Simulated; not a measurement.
Basis sets compared for AlMe2(OtBu) (C6H15AlO). Charge 0, multiplicity 1. Geometry r2SCAN-D4/def2-SVP. The program on 4 threads of Intel Xeon Platinum 8488C on a shared host; times are rough, and most runs start from earlier orbitals.

Cartesian coordinates in Å:
```
Al 0.923 -1.205 0.878
C 2.775 -1.522 0.338
H 3.230 -2.395 0.833
H 3.407 -0.647 0.574
H 2.860 -1.671 -0.753
C 0.043 -2.129 2.358
H -0.905 -2.593 2.035
H -0.226 -1.421 3.162
H 0.664 -2.919 2.811
O 0.036 -0.050 0.024
C -0.705 0.911 -0.677
C 0.252 2.003 -1.168
C -1.384 0.223 -1.865
C -1.755 1.505 0.268
H -0.284 2.786 -1.728
H 0.760 2.473 -0.312
H 1.019 1.566 -1.826
H -0.626 -0.226 -2.526
H -1.982 0.936 -2.454
H -2.050 -0.579 -1.508
H -1.263 1.972 1.135
H -2.423 0.711 0.638
H -2.367 2.269 -0.238
```

B3LYP takes the VWN-RPA correlation.

Binding counts from free atoms (Al doublet, C triplet, H doublet, O triplet) in the same basis, without a counterpoise term.

```tsv
level	functions	energy (Eh)	HOMO (eV)	LUMO (eV)	binding per atom (eV)	wall time
PBE-D4/def2-SVP	191	-554.5378	-5.64	-0.58	4.13	1.7 s
PBE-D4/def2-TZVP	344	-554.9747	-5.77	-0.72	4.10	3.5 s
B3LYP-D4/6-31G	106	-555.3429	-6.58	-0.02	3.97	1.6 s
B3LYP-D4/def2-TZVP	344	-555.5898	-6.92	-0.16	4.04	6 s
PBE0-D4/def2-SVP	191	-554.6161	-7.05	0.21	4.09	2.5 s
PBE0-D4/def2-TZVP	344	-555.0431	-7.13	0.07	4.06	6 s
```

Estimate the rows for PBE-D4/def2-TZVPD, PBE0-D4/def2-TZVPD.


```json
{"level": "PBE-D4/def2-TZVPD", "functions": "440", "energy (Eh)": "-554.9763", "HOMO (eV)": "-5.79", "LUMO (eV)": "-0.91", "binding per atom (eV)": "4.10", "wall time": "7 s"}
{"level": "PBE0-D4/def2-TZVPD", "functions": "440", "energy (Eh)": "-555.0444", "HOMO (eV)": "-7.14", "LUMO (eV)": "-0.31", "binding per atom (eV)": "4.06", "wall time": "10 s"}
```
